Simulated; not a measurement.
Reactions of CH7FN2Si, SMILES `C[Si](N)(N)F`.

Calculated with an electronic-structure code (gas phase, PBE0-D4/def2-TZVP geometries, no zero-point term in ΔE). CCSD(T)/CBS adds triple-zeta CCSD(T) − MP2 to the extrapolated MP2 energy (def2 sets, frozen cores). This one scheme is used for every species. Functionals use def2-TZVPP. Open shells (•) are unrestricted, without spin–orbit coupling. Each species was taken in one conformer, which may not be the lowest.

| reaction | PBE-D4 (kJ/mol) | CCSD(T)/CBS(def2) (kJ/mol) |
| --- | --- | --- |
| `C[Si](N)(N)F` + `C=N` → `C=N[Si](N)(N)F` + CH₄ | -49 | -52 |
| `C[Si](N)(N)F` + H₂S → `C[Si](N)(N)S` + H–F | 83 | 93 |
| `C[Si](N)(N)F` → `[CH3]`• + `N[Si](N)F`• | 402 | 423 |
| `C[Si](N)(N)F` + HCl → `C[Si](N)(N)Cl` + H–F | 39 | 44 |
| `C[Si](N)(N)F` + H–F → `N[Si](N)(F)F` + CH₄ | -153 | -161 |
| `C[Si](N)(N)F` + NH₃ → `C[Si](N)(N)N` + H–F | 98 | 99 |
| `C[Si](N)(N)F` + NH₃ → `N[Si](N)(N)F` + CH₄ | -59 | -64 |
| `C[Si](N)(N)F` → `NC[SiH](N)F` | 155 | 167 |
| `C[Si](N)(N)F` + CH₄ → `C[Si](C)(N)F` + NH₃ | 63 | 69 |
| `C[Si](N)(N)F` + CH₄ → `C[Si](C)(N)N` + H–F | 164 | 170 |

Largest T1 diagnostic: 0.013, for `N[Si](N)F`•.

Wall-clock times of runs on species here (2 to 15 atoms): PBE-D4/def2-TZVPP single point (18 runs), 0.2 to 11 s each; CCSD(T)/def2-TZVPP single point (18 runs), 0.25 s to 6.5 min each. They ran on 2 to 4 threads of various AMD EPYC, Arm Neoverse and Intel Xeon processors (where recorded). Some hosts were shared, so the times are rough. The program was a development build.
